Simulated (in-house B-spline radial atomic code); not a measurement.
# Ionising Am³⁺ with different functionals

Computed with a radial B-spline atomic code at the basis-set limit: scalar-relativistic (spin-free X2C) Hamiltonian, Fermi nucleus of rms radius 5.9048 fm, spin-polarised at highest spin, spherical fractional occupations for the functionals, and exact exchange of hybrids averaged over the configuration. The ionisation energy is the difference of two self-consistent energies, [Rn] 5f6 → [Rn] 5f5, without Breit or QED terms; ε is the level of the shell that loses the electron (its least bound occupied spin orbital). There is no spin-orbit coupling in this Hamiltonian.

```csv
method,rung,ΔSCF (eV),-ε(5f) (eV)
PBE0,global hybrid,37.89,32.87
B3LYP,global hybrid,37.84,32.34
TPSSh,global hybrid,?,?
BHandHLYP,global hybrid,?,?
r2SCAN0,global hybrid,38.02,33.01
B97-1,global hybrid,37.84,32.43
HSE06,range-separated hybrid,37.87,32.44
wB97X,range-separated hybrid,37.67,35.26
CAM-B3LYP,range-separated hybrid,37.70,34.18
LC-wPBE,range-separated hybrid,37.81,35.57
```

Q: What does TPSSh give?

A: ΔSCF 37.99 eV, and -ε(5f) = 31.54 eV.

Q: What does BHandHLYP give?

A: ΔSCF 37.32 eV, and -ε(5f) = 34.71 eV.

Q: Among the functionals, which spreads more, the ΔSCF values or the orbital energies?

A: The orbital energies: ΔSCF values span about 0.70 eV and the orbital energies 4.03 eV; here energy differences depend much less on the functional than eigenvalues do.

Q: How do they compare with the NIST value?

A: NIST lists 36.8 eV ± 0.4 (semi-empirical, ground level to ground level). Errors run from +0.52 to +1.22 eV; BHandHLYP is closest (+0.52 eV), though others lie within the uncertainty of it, and part of that can be cancellation, since the calculations leave out spin-orbit coupling, Breit-QED terms, multiplet and fine-structure energies.

Timing: 10 timed runs behind this needed 0.54 to 3.9 s of wall time each (median 0.71 s), on one thread (processor not recorded).
